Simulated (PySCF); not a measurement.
The geometry has Oh symmetry (within 0.05 Å) and had no frequency check at the DFT level, so a distortion to lower symmetry isn't ruled out.

Delta-SCF ions had no search for a lower state. def2-SVP has no diffuse functions, which anions need, so the electron affinity is likely too low and its sign isn't settled.

Cartesian coordinates (Å):
```xyz
16

Ge     0.0051     1.7721     1.2525
Ge     1.7732    -0.0037     1.2518
Ge    -0.0024    -1.7718     1.2529
Ge    -1.7704     0.0038     1.2547
Ge    -1.7732    -0.0024    -1.2509
Ge    -0.0032     1.7712    -1.2533
Ge     1.7709     0.0018    -1.2541
Ge     0.0009    -1.7720    -1.2529
H      0.0117     3.0446     2.1520
H      3.0455    -0.0081     2.1515
H     -0.0075    -3.0440     2.1528
H     -3.0419     0.0089     2.1556
H     -3.0465    -0.0071    -2.1494
H     -0.0075     3.0430    -2.1539
H      3.0424     0.0067    -2.1552
H      0.0027    -3.0432    -2.1542
```
Charge 0, spin multiplicity 1.

Q: What is the computed HOMO, vertical electron affinity (Delta-SCF), dipole moment, total energy, vertical ionisation energy (Delta-SCF), LUMO and HOMO–LUMO gap (ωB97X-D3(BJ)/def2-SVP // PBE-D3(BJ)/def2-SVP in PySCF)?

A: 
```yaml
HOMO: -8.06 eV
vertical electron affinity (Delta-SCF): -0.20 eV
dipole_moment: 0.00 D
total_energy: -16618.5587 Ha
vertical ionisation energy (Delta-SCF): 7.76 eV
LUMO: 0.42 eV
HOMO–LUMO gap: 8.47 eV
```
